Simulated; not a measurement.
Program: an electronic-structure code.

The input (input.yaml):

```yaml
crystal:
  lattice:
    - [6.6, 0.0, 0.0]
    - [0.0, 6.6, 0.0]
    - [0.0, 0.0, 6.6]
  atoms:
    - { symbol: Nb, position: [0.00712248, 3.137e-05, 0.00594298] }
    - { symbol: Nb, position: [0.49255127, 3.154e-05, 0.00597142] }
    - { symbol: Nb, position: [-0.00041027, 0.50002842, -0.00136941] }
    - { symbol: Nb, position: [0.00079468, 3.024e-05, 0.49996146] }
    - { symbol: Nb, position: [0.24983866, 0.2499731, 0.25248355] }
    - { symbol: Nb, position: [0.50011363, 0.5000287, -0.00135057] }
    - { symbol: Nb, position: [0.49890375, 3.038e-05, 0.49995732] }
    - { symbol: Nb, position: [0.74985241, 0.25102845, 0.25047873] }
    - { symbol: Nb, position: [-0.00023723, 0.50003255, 0.49802717] }
    - { symbol: Nb, position: [0.24983883, 0.75008595, 0.25248276] }
    - { symbol: Nb, position: [0.2498589, 0.24972318, 0.75180133] }
    - { symbol: Nb, position: [0.49995255, 0.50003265, 0.49802501] }
    - { symbol: Nb, position: [0.74985248, 0.74903341, 0.25047745] }
    - { symbol: Nb, position: [0.74984916, 0.25726619, 0.74456084] }
    - { symbol: Nb, position: [0.24985921, 0.75033776, 0.75180502] }
    - { symbol: Nb, position: [0.74984926, 0.74279924, 0.74456551] }
    - { symbol: H, position: [0.74978653, 3.627e-05, 0.87542635] }
basis:
  ecutwfc: 420.0
kpoints:
  mp_grid: { grid: [3, 3, 3] }
hamiltonian:
  xc: pbesol
scf:
  occupations: { method: fermi_dirac, width: 0.15 }
  lower_state_search: "off"
  max_iter: 2
neb:
  images: 3
  f_tol: 0.03
  initial_path: idpp
  max_iterations: 8
  spring: 2.0
  final_atoms:
    - { symbol: Nb, position: [0.0054571, 0.00013764, 0.00685012] }
    - { symbol: Nb, position: [0.49952391, 0.0001425, 0.00060803] }
    - { symbol: Nb, position: [-0.0017667, 0.5001352, -0.00064372] }
    - { symbol: Nb, position: [0.00550385, 0.00013756, 0.49234991] }
    - { symbol: Nb, position: [0.25198987, 0.25004649, 0.24961314] }
    - { symbol: Nb, position: [0.49758996, 0.5001488, -0.00041376] }
    - { symbol: Nb, position: [0.49953247, 0.00014257, 0.49865194] }
    - { symbol: Nb, position: [0.75135903, 0.24987729, 0.24964582] }
    - { symbol: Nb, position: [-0.0017361, 0.50013696, 0.49991311] }
    - { symbol: Nb, position: [0.25199428, 0.75021933, 0.24961357] }
    - { symbol: Nb, position: [0.25008532, 0.25109754, 0.74962671] }
    - { symbol: Nb, position: [0.49759981, 0.50014978, 0.49971691] }
    - { symbol: Nb, position: [0.75137039, 0.75040265, 0.24964738] }
    - { symbol: Nb, position: [0.74408663, 0.25743607, 0.74963602] }
    - { symbol: Nb, position: [0.25009008, 0.74918543, 0.74962719] }
    - { symbol: Nb, position: [0.74410763, 0.74287422, 0.74963652] }
    - { symbol: H, position: [0.87471458, 0.00018831, 0.74955488] }
  order_check: true
```

Command:

```bash
$ dft run input.yaml --threads 4 --pin off --max-ram 10240MiB --backend cpu --events-out ev --progress --plain --runs-dir out
```

Question: Does this input run?

Answer: The run did not converge.

```
[...]
Error: did not converge after 2 iterations: dr2 = 2.00e-2 (threshold 1.00e-7), under the density mixer `msr1`, which `scf.mixing.algorithm: auto` chose by the deck's other keys (type `scf.mixing.algorithm: msr1` to keep it); raise `scf.max_iter`, which need not help a stalled SCF, or adjust the mixing (`scf.mixing`) or, under a smearing, its width (`scf.occupations.width`, in either direction: another width is another result); this run sums exchange and correlation on more points than the dense …
```

Timing: the run behind this (17 atoms in its input, 2 SCF iterations) lasted 8.7 s of wall time on 4 threads of Arm Neoverse V2, with a peak memory of 1.2 GiB. The host was shared with other jobs. The program was a development build.
